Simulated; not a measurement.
`CO[SiH](C)C` + HI → `C[SiH](C)I` + CH₃OH at 400 K and 1 bar (ligand exchange at the Si–O bond).

Gas-phase electronic energies from the program, PBE0-D4/def2-TZVP geometries. CBS: MP2 limit from def2 TZ/QZ plus the TZ coupled-cluster correction, frozen cores. This one scheme is used for every species. def2 core potentials past Kr. For I outer-core shells are correlated without core-valence functions, which leaves a few kJ/mol of doubt a bond. Each species was taken in one conformer, which may not be the lowest.

| species | CCSD(T)/CBS energy (Eh) | H − E (kJ/mol) | S (J/(mol·K)) |
| --- | --- | --- | --- |
| `CO[SiH](C)C` | -484.48883 | 366.9 | 415.7 |
| HI | -298.03592 | 25.7 | 215.0 |
| `C[SiH](C)I` | -666.90817 | 251.4 | 389.1 |
| CH₃OH | -115.61712 | 151.2 | 252.6 |

H − E and S are ideal-gas, rigid-rotor, harmonic terms from PBE0-D4/def2-TZVP, for one conformer and one mirror image of each species. 1 Eh = 2625.50 kJ/mol, R = 8.31446 J/(mol·K).

Problem. By hand: ΔE, ΔH, ΔS and ΔG.

Solution. ΔE = (-666.90817) + (-115.61712) − (-484.48883) − (-298.03592) = -0.00054 Eh = -1.4 kJ/mol. Δ(H − E) = 251.4 + 151.2 − 366.9 − 25.7 = 10.0, so ΔH = 8.6 kJ/mol. ΔS = 389.1 + 252.6 − 415.7 − 215.0 = 11.0 J/(mol·K). ΔG = 8.6 − 400 × (11.0)/1000 = 4.2 kJ/mol.

Problem. By hand: the equilibrium constant, and the temperature at which ΔG would vanish if ΔH and ΔS stayed fixed.

Solution. log₁₀ K = −ΔG/(RT ln 10) = -0.5. ΔG = 0 at ΔH/ΔS = 782 K, though so small a ΔH makes that figure unsure.

TΔS isn't small against ΔH here. The sign of ΔG lies within the doubt. A doubt of 5 kJ/mol in ΔE shifts log₁₀ K by 0.7 here. Other conformers and mirror images would add mixing entropy, several J/(mol·K) or more a flexible species. These are equilibria of isolated gas molecules and say nothing of rates. Largest T1 diagnostic: 0.010 (customary marks: 0.02 for closed shells, 0.045 for open ones).

Wall-clock times of runs on species here (2 to 15 atoms): PBE0-D4/def2-TZVP relaxation (4 runs), 2 to 32 s each; PBE0-D4/def2-TZVP vibrational analysis (4 runs), 3.6 s to 3.8 min each. They ran on 2 to 4 threads of Arm Neoverse V2 (where recorded). Some hosts were shared, so the times are rough. The program was a development build.
